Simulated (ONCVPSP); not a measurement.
## Scattering properties, ONCV potential for nobelium

```
Element                 : No (Z = 102)
Generator               : ONCVPSP 4.0.1
Type                    : optimised norm-conserving Vanderbilt (ONCV)
Functional              : PBE
Relativity              : fully relativistic
Frozen core             : [Xe] 4f14 5d10
Valence charge          : 24
Reference configuration : 5f14 6s2 6p6 7s2
Partial waves           : 6s+7s: rc 2.20 bohr, ncon 3, nbas 6, qcut 2.8 1/bohr, 2 projectors; 6p: rc 2.25 bohr, ncon 4, nbas 8, qcut 4.4 1/bohr, 1 projector; d scattering state at 0.4 Ha: rc 1.85 bohr, ncon 5, nbas 10, qcut 3.6 1/bohr, 1 projector; 5f: rc 1.30 bohr, ncon 4, nbas 8, qcut 8.7 1/bohr, 3 projectors, debl 1.8 Ha
Local potential         : polynomial inside 1.10 bohr (lpopt 4, dvloc0 3 Ha)
Core correction         : Teter function, fcfact 2.5, rcfact 1.4
```

Open shells are filled in proportion to 2j + 1.

In the d channel the program set the typed energies aside and used 0.050 Ha (j = l + 1/2; the other j can differ).

The phase is arctan(r·R′/R) of the radial function R(r), unwrapped; energies in Ha, scanned from -4 to 5 Ha. A pole is an energy at which the radial function vanishes at the test radius. The pseudo phase is shifted by a multiple of π to meet the all-electron one at the reference energy, and phase errors are pseudo minus all-electron; the curves can meet again beyond the range given. Levels narrower than the energy grid can be missing from the lists of poles.

Q: For each channel, where are the poles, and over which energies does the pseudopotential scatter like the atom?

A:

```csv
channel,radius (bohr),reference energy (Ha),"poles, all-electron","poles, pseudo",unbroken range about the reference energy with phases within 0.05 rad,phase error 1 Ha above the reference energy (rad)
s,2.23,-0.15,"-2.22, 3.16","-2.22, 1.30, 3.36",below 1.1,-0.027
p3/2,2.29,-0.81,"-0.37, 4.88","-0.39, 1.07",below 0.1,-0.071
p1/2,2.29,-1.42,"-1.23, 3.72","-1.23, 1.89",below -0.1,-0.020
d5/2,1.88,0.05,2.76,2.10,below 1.8,-0.019
d3/2,1.88,0.05,2.48,2.06,below 2.1,-0.013
f7/2,1.32,-0.17,1.17,1.17,the whole range,-0.000
f5/2,1.32,-0.25,0.99,0.99,the whole range,-0.000
```

Note: no bound ghost flagged; GHOST(+) flagged for s at 37.8 eV, f7/2 at 87.9 eV, f5/2 at 96.4 eV.

Phases in the d5/2 channel:

```
E (Ha)  all-electron  pseudo
 -3.98         1.332   1.322
 -3.74         1.320   1.311
 -3.50         1.307   1.299
 -3.26         1.293   1.285
 -3.02         1.277   1.269
 -2.78         1.259   1.250
 -2.54         1.237   1.228
 -2.30         1.211   1.202
 -2.06         1.180   1.171
 -1.82         1.140   1.131
 -1.58         1.090   1.080
 -1.34         1.024   1.013
 -1.10         0.931   0.920
 -0.86         0.798   0.787
 -0.62         0.597   0.587
 -0.38         0.292   0.284
 -0.14        -0.120  -0.122
  0.10        -0.536  -0.536
  0.34        -0.848  -0.851
  0.58        -1.054  -1.062
  0.82        -1.191  -1.204
  1.06        -1.287  -1.306
  1.30        -1.356  -1.382
  1.54        -1.410  -1.445
  1.78        -1.452  -1.499
  2.02        -1.488  -1.552
  2.26        -1.518  -1.611
  2.50        -1.545  -1.689
  2.74        -1.569  -1.825
  2.98        -1.592  -2.225
  3.22        -1.614  -3.684
  3.46        -1.636  -4.310
  3.70        -1.659  -4.478
  3.94        -1.682  -4.557
  4.18        -1.708  -4.605
  4.42        -1.738  -4.639
  4.66        -1.772  -4.666
  4.90        -1.815  -4.689
```

The ONCVPSP run behind this took 8.7 s on one thread (processor not recorded).
